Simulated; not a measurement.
Au(CO)(SeMe) (C2H3AuOSe). Charge 0, multiplicity 1. Geometry PBE-D4/def2-SVP; atoms count from 1.

```xyz
8

Au   -0.347   -0.641   -1.367
C    -1.581   -1.993   -1.998
O    -2.322   -2.803   -2.345
Se    1.203    1.040   -0.628
C     0.803    1.080    1.314
H    -0.246    1.374    1.496
H     1.476    1.843    1.747
H     1.013    0.101    1.781
```

In the def2 sets Au takes a core potential; there is no spin–orbit coupling.

Question: Estimate the Mulliken populations from the PBE0/def2-TZVP orbitals of the program.

Answer: 
| atom | charge (e) | d electrons |
| --- | --- | --- |
| Au1 | 0.22 | 9.40 |
| C2 | 0.07 | – |
| O3 | -0.05 | – |
| Se4 | -0.28 | – |
| C5 | -0.41 | – |
| H6 | 0.15 | – |
| H7 | 0.15 | – |
| H8 | 0.15 | – |
Mulliken values depend strongly on the basis.

Question: And the Mayer bond orders between heavy atoms (over 0.3)?

Answer: Au1–C2 0.99 (1.94 Å); Au1–Se4 1.01 (2.40 Å); C2–O3 2.37 (1.15 Å); Se4–C5 1.00 (1.98 Å).
